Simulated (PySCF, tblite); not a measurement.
Isomers of C5H9NO3Si. Computed with GFN2-xTB (tblite): harmonic, unscaled wavenumbers at the GFN2-xTB geometry, gas phase. Errors from tens to a few hundred cm⁻¹ against measured bands are possible. Modes of hydrogen on silicon can be 10 to 20 % off. One conformer each.

Electronic energies: PBE0/pcSseg-1 single points on the GFN2-xTB geometries (PySCF, gas phase).

| SMILES | electronic energy, lowest = 0 (kJ/mol) |
| --- | --- |
| C=NC(=C)O[SiH2]OC(C)=O | 157.6 |
| CO[Si@@](N)(O)c1ccco1 | 0.0 |
| OCCc1nocc1O[SiH3] | 380.5 |
| COCc1nocc1O[SiH3] | 438.4 |
| CCOc1nocc1O[SiH3] | 402.6 |
| C=C(OC)[SiH2]/N=C\C(=O)O | 352.7 |

**Question.** How do GFN2-xTB zero-point energies change the relative energies?

**Answer.** 
```csv
SMILES,ZPE (kJ/mol),of it from modes above 1550 cm⁻¹,electronic (kJ/mol),"with ZPE, lowest = 0 (kJ/mol)",lowest mode (cm⁻¹),rings
CO[Si@@](N)(O)c1ccco1,368.3,183.6,0.0,0.0,25,1
C=NC(=C)O[SiH2]OC(C)=O,350.2,187.0,157.6,139.5,13i,0
C=C(OC)[SiH2]/N=C\C(=O)O,349.8,186.8,352.7,334.2,11i,0
OCCc1nocc1O[SiH3],354.1,161.1,380.5,366.3,18,1
CCOc1nocc1O[SiH3],355.2,169.9,402.6,389.5,48,1
COCc1nocc1O[SiH3],352.2,158.0,438.4,422.3,26,1
```

The zero-point energies span 18.5 kJ/mol, from `C=C(OC)[SiH2]/N=C\C(=O)O` to `CO[Si@@](N)(O)c1ccco1`. Slightly imaginary modes are left out of the zero-point energy: `C=NC(=C)O[SiH2]OC(C)=O` 12.5i cm⁻¹ and `C=C(OC)[SiH2]/N=C\C(=O)O` 11.4i cm⁻¹. The order is unchanged.

**Question.** And how do the electronic energies of GFN2-xTB itself compare?

**Answer.** `CO[Si@@](N)(O)c1ccco1` 0.0; `C=NC(=C)O[SiH2]OC(C)=O` 28.2; `C=C(OC)[SiH2]/N=C\C(=O)O` 325.4; `OCCc1nocc1O[SiH3]` 168.5; `CCOc1nocc1O[SiH3]` 137.3; `COCc1nocc1O[SiH3]` 191.9 kJ/mol, lowest = 0. Against the energies above, taken from the same isomer `CO[Si@@](N)(O)c1ccco1`, the largest difference is 265.3 kJ/mol.

**Question.** What do entropy and thermal enthalpy add at 298.15 K and 1 bar (rigid rotor, harmonic oscillator, one conformer each)?

**Answer.** 
```json
{"SMILES": "CO[Si@@](N)(O)c1ccco1", "point group": "C1", "symmetry number": "1", "S (J/(mol K))": "463.8", "H − H(0) (kJ/mol)": "34.77", "ZPE + H − H(0) − TS (kJ/mol)": "264.7"}
{"SMILES": "CCOc1nocc1O[SiH3]", "point group": "C1", "symmetry number": "1", "S (J/(mol K))": "435.7", "H − H(0) (kJ/mol)": "31.41", "ZPE + H − H(0) − TS (kJ/mol)": "256.7"}
{"SMILES": "COCc1nocc1O[SiH3]", "point group": "C1", "symmetry number": "1", "S (J/(mol K))": "449.1", "H − H(0) (kJ/mol)": "32.17", "ZPE + H − H(0) − TS (kJ/mol)": "250.4"}
```

Not tabulated: `C=NC(=C)O[SiH2]OC(C)=O` (lowest mode only 12i cm⁻¹); `C=C(OC)[SiH2]/N=C\C(=O)O` (lowest mode only 11i cm⁻¹); `OCCc1nocc1O[SiH3]` (lowest mode only 18 cm⁻¹).

Wall time of the runs with 19 atoms in the input: PBE0/pcSseg-1 NMR shielding in PySCF (6 runs), 53 s to 1.7 min each. They ran on one thread of Arm Neoverse N1 or Arm Neoverse V2. The hosts were shared with other jobs.
